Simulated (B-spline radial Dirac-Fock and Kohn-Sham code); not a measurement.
**Electron momentum distribution of Po²⁷⁺: Compton profiles**

System: the Po²⁷⁺ ion, [Kr] 4d10 4f11.

Input of the calculation (task.json; shells as n, l, electrons):

```json
{"items": [{
  "Z": 84,
  "q": 27,
  "cfg": [[1, 0, 2], [2, 0, 2], [2, 1, 6], [3, 0, 2], [3, 1, 6], [3, 2, 10], [4, 0, 2], [4, 1, 6], [4, 2, 10], [4, 3, 11]],
  "A": 209,
  "rrms": 5.5628,
  "do": ["scatter"],
  "s": [0.0, 0.05, 0.1, 0.15, 0.2, 0.25, 0.3, 0.35, 0.4, 0.45, 0.5, 0.6, 0.7, 0.8, 0.9, 1.0, 1.1, 1.2, 1.4, 1.6, 1.8, 2.0, 2.5, 3.0, 3.5, 4.0, 5.0, 6.0],
  "pz": [0, 0.1, 0.2, 0.3, 0.4, 0.5, 0.6, 0.8, 1.0, 1.2, 1.4, 1.6, 1.8, 2.0, 2.5, 3.0, 4.0, 5.0, 7.0, 10.0, 15.0, 20.0, 30.0, 40.0, 60.0, 100.0],
  "hv_scatter": [2000, 5000, 30000, 50000, 100000, 200000, 500000, 1000000]
}]}
```

Command: `python xray_run.py task.json out`

Level of theory: the impulse approximation on relativistic Hartree-Fock (Dirac-Fock) wave functions, averaged over the configuration; a B-spline atomic structure program. pz is in atomic units of momentum; subshell profiles are per electron, for a selection of subshells; open shells are spread over both j values by their weights.

```tsv
pz	J total	J 2p3/2	J 4p1/2	J 4f7/2
0	2.850	0.0169	0.0823	0.0524
0.5	2.843	0.0169	0.0823	0.0524
0.6	2.840	0.0169	0.0823	0.0524
0.8	2.832	0.0169	0.0823	0.0524
1	2.822	0.0169	0.0822	0.0524
1.2	2.810	0.0169	0.0820	0.0524
1.4	2.795	0.0169	0.0817	0.0524
1.6	2.778	0.0169	0.0812	0.0524
1.8	2.758	0.0169	0.0806	0.0524
2	2.736	0.0169	0.0798	0.0524
2.5	2.668	0.0169	0.0768	0.0523
3	2.584	0.0169	0.0723	0.0522
4	2.364	0.0169	0.0590	0.0512
5	2.091	0.0169	0.0428	0.0486
7	1.515	0.0167	0.0169	0.0380
10	0.9070	0.0163	0.00600	0.0195
15	0.4583	0.0148	0.00461	0.00463
20	0.2607	0.0123	0.00156	0.00104
30	0.1026	0.00686	0.000335	6.58e-05
40	0.04839	0.00327	0.000294	6.21e-06
60	0.01564	0.000675	9.84e-05	< 1e-6
100	0.003454	4.46e-05	1.01e-05	< 1e-6
```

J(0) = 2.850. The 4d5/2 subshell gives the largest part, 14 %.

Mean momentum ⟨p⟩ by subshell (a.u.): 1s1/2 94.3, 2s1/2 33.6, 2p1/2 44.0, 2p3/2 37.2, 3s1/2 16.9, 3p1/2 20.1, 3p3/2 18.1, 3d3/2 21.8, 3d5/2 21.1, 4s1/2 9.08, 4p1/2 10.2, 4p3/2 9.44, 4d3/2 10.6, 4d5/2 10.3, 4f5/2 11.3, 4f7/2 11.2.
